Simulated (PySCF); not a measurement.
## Substituent effects on chemical shifts

Parent skeleton `[CH2:1]=[CH:2][CH2:3][SiH2:4][O:5][SiH3:6]`; one hydrogen on atom 1 is replaced by X. Hydrogens on one atom are averaged.

Theory: structure optimised with GFN2-xTB, shieldings: GIAO PBE0/pcSseg-1, in PySCF (gas phase, relativity neglected, single conformer, fast rotation and ring inversion assumed for equivalent nuclei).

References, each an isolated molecule treated in the same way: $^{13}$C, $^{29}$Si, $^{1}$H vs TMS; $^{17}$O vs H2O.

Question: Give δ (ppm) for X = propynyl, N=CH2, OSiH3.

Answer: 
| X | SMILES | C1 | C2 | C3 | Si4 | O5 | Si6 | H(C1) | H(C2) | H(C3) |
| --- | --- | --- | --- | --- | --- | --- | --- | --- | --- | --- |
| propynyl | CC#C/C=C\C[SiH2]O[SiH3] | 116.4 | 142.0 | 25.4 | -30.7 | 9.2 | -44.7 | 5.65 | 5.96 | 2.46 |
| N=CH2 | C=N/C=C\C[SiH2]O[SiH3] | 144.8 | 142.3 | 23.6 | -23.9 | 8.0 | -42.5 | 6.81 | 6.29 | 2.52 |
| OSiH3 | [SiH3]O/C=C/C[SiH2]O[SiH3] | 147.0 | 114.7 | 19.6 | -30.7 | 4.9 | -41.5 | 6.41 | 5.46 | 1.60 |

Question: Which position responds most, and to which substituents?

Answer: C1: from 116.4 ppm with propynyl to 147.0 ppm with OSiH3.

Experimental scales use liquid or dissolved standards, which lie at an offset from isolated H2O (liquid H2O: subtract about 36 ppm).

Run times: 3 timed runs behind this (PBE0/pcSseg-1 NMR shielding; inputs of 19 to 21 atoms) took 2.3 to 3.4 min of wall time each, on one thread of Intel Xeon at 2.5 GHz. The hosts were shared, so the times are rough.
